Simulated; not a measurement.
A set of 12 reactions (hydrolysis), with CCSD(T)/CBS values in kJ/mol:

| reaction | ΔE |
| --- | --- |
| `O=CCC(=O)C(F)(F)F` + H₂O → `OC(F)(F)F` + `O=CCC=O` | -5.5 |
| `C=NC(C)(N)F` + H₂O → `C=NC(C)(O)F` + NH₃ | 4.3 |
| `[NH2][In]([SH])[Br]` + H₂O → `[NH2][In]([OH])[SH]` + HBr | 114.4 |
| `[F][Al]1[CH2][GaH]1` + H₂O → `[OH][Al]1[CH2][GaH]1` + H–F | 48.7 |
| `O[SiH2][AlH][SiH3]` + H₂O → `[OH][AlH][SiH3]` + `O[SiH3]` | -147.5 |
| `[OH][Zr]([OH])([SH])[SH]` + H₂O → `[OH][Zr]([OH])([OH])[SH]` + H₂S | -24.5 |
| `N[Si](N)(F)F` + H₂O → `N[Si](N)(O)F` + H–F | 45.6 |
| `N=C(N)O[SiH3]` + H₂O → `N=C(N)O` + `O[SiH3]` | -0.7 |
| `N[Si](N)(F)F` + H₂O → `N[Si](O)(F)F` + NH₃ | -37.1 |
| `[NH2][Mg][N]([SiH3])[SiH3]` + H₂O → `[NH2][Mg][OH]` + `[SiH3]N[SiH3]` | -15.0 |
| `F[SiH]([AlH2])[AlH][Cl]` + H₂O → `O[SiH](F)[AlH2]` + `[AlH2][Cl]` | -80.2 |
| `[OH][Zr]([OH])([SH])[Cl]` + H₂O → `[OH][Zr]([OH])([OH])[Cl]` + H₂S | -28.7 |

Program: an electronic-structure code. Geometries: PBE0-D4/def2-TZVP. ΔE: electronic, gas phase. CCSD(T)/CBS adds triple-zeta CCSD(T) − MP2 to the extrapolated MP2 energy (def2 sets, frozen cores). This one scheme is used for every species. Functionals use def2-TZVPP. B3LYP here is the variant with VWN-RPA as its local correlation; programs differ in this. Elements past krypton have def2 core potentials. For Br, Ga, In, Mg, Zr outer-core shells are correlated without core-valence functions, which leaves a few kJ/mol of doubt a bond. Scalar relativity is left out up to krypton. Each species was taken in one conformer, which may not be the lowest. Close contacts that the SMILES don't draw, and that count in the energies: Cl···Al 2.51 Å in `F[SiH]([AlH2])[AlH][Cl]`.

Question: Give the mean, mean absolute and largest difference (level minus CCSD(T)/CBS, kJ/mol) for: PBE-D4, B3LYP-D4, B2PLYP, PBE, r2SCAN, PBE0, B3LYP, HF/def2-TZVPP, MP2/def2-TZVPP, SCS-MP2/def2-TZVPP, MP2/def2-QZVPP, HF/CBS(def2), MP2/CBS(def2), CCSD/CBS(def2). (Best estimate.)

Answer: the program gave:
```
             level   mean  mean absolute  largest
            PBE-D4    2.6            7.2     30.3
          B3LYP-D4   -3.8            4.0    -11.0
            B2PLYP   -6.9            7.5    -15.1
               PBE   -0.3            7.3     23.6
            r2SCAN   -3.1            4.7    -13.8
              PBE0   -0.5            5.8    -16.6
             B3LYP   -8.4            9.6    -19.0
     HF/def2-TZVPP  -13.4           17.9    -54.2
    MP2/def2-TZVPP   -2.7            3.4    -13.2
SCS-MP2/def2-TZVPP   -5.8            5.8    -18.8
    MP2/def2-QZVPP   -1.2            3.1    -12.0
      HF/CBS(def2)  -13.2           18.1    -55.5
     MP2/CBS(def2)   -0.2            3.4    -10.6
    CCSD/CBS(def2)   -2.0            2.8     -8.2
```

The largest T1 diagnostic in the set is 0.017, for `[OH][Zr]([OH])([SH])[SH]` (customary mark 0.02).

CCSD(T)/CBS is a level of theory with its own doubt, and the functionals carry their triple-zeta basis error, so these figures describe this set and don't rank the functionals.

Wall times of runs on species here (2 to 13 atoms): PBE-D4/def2-TZVPP single point (32 runs), 0.2 to 12 s each on 2 to 4 threads, plus one NVIDIA H100 GPU for one of the runs; PBE0-D4/def2-TZVPP single point (32 runs), 0.15 to 23 s each on 2 to 4 threads, plus one NVIDIA H100 GPU for one of the runs; CCSD(T)/def2-QZVPP single point (7 runs), 0.75 to 17 s each on 2 to 4 threads, plus one NVIDIA H100 GPU for one of the runs; MP2/def2-QZVPP single point (25 runs), 2.5 to 60 s each on 2 to 4 threads, plus one NVIDIA H100 GPU for 3 of the runs; CCSD(T)/def2-TZVPP single point (32 runs), 0.25 s to 7.3 min each on 2 to 4 threads, plus one NVIDIA H100 GPU for 4 of the runs; PBE0-D4/def2-TZVP vibrational analysis (29 runs), 0.8 s to 6.4 min each on 2 to 4 threads, plus one NVIDIA H100 GPU for 2 of the runs. They ran on various AMD EPYC, Arm Neoverse and Intel Xeon processors (where recorded). Some hosts and some GPUs were shared, and the program was a development build.
